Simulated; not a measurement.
Values are calculated unless marked as measured or tabulated.
The mean radii <r> (bohr) of the occupied orbitals of an atom or ion are listed with their occupations. Code: a radial shooting solver on a logarithmic mesh with Libxc functionals. Model: scalar-relativistic Kohn-Sham, LDA (Slater exchange, VWN5 correlation), spin-polarised, spherical densities, finite nucleus; Fermi nuclear charge, rms radius of each element as measured or else 0.836 A^(1/3) + 0.57 fm.

orbital  occ.      <r>
1s up       1  0.01240
1s down     1  0.01240
2s up       1  0.05176
2s down     1  0.05173
2p up       3  0.04901
2p down     3  0.04898
3s up       1   0.1287
3s down     1   0.1288
3p up       3   0.1321
3p down     3   0.1323
3d up       3   0.1187

Name the element and its charge. Open shells, if any, are filled with parallel spins first.

Answer. Z = 98, californium, charge +77: Cf77+ in [Ar] 3d3. The 1s radius gives Z: for a bare nucleus <r> = (2 gamma + 1)/(2Z) with gamma = sqrt(1 - (Z/c)^2), 0.01223 bohr for Z = 98, and screening makes it slightly larger (0.01240 here). The occupations add up to 21, and the charge is Z minus that.

Cost: the run behind this took 0.14 s (wall time) on one thread (processor not recorded).
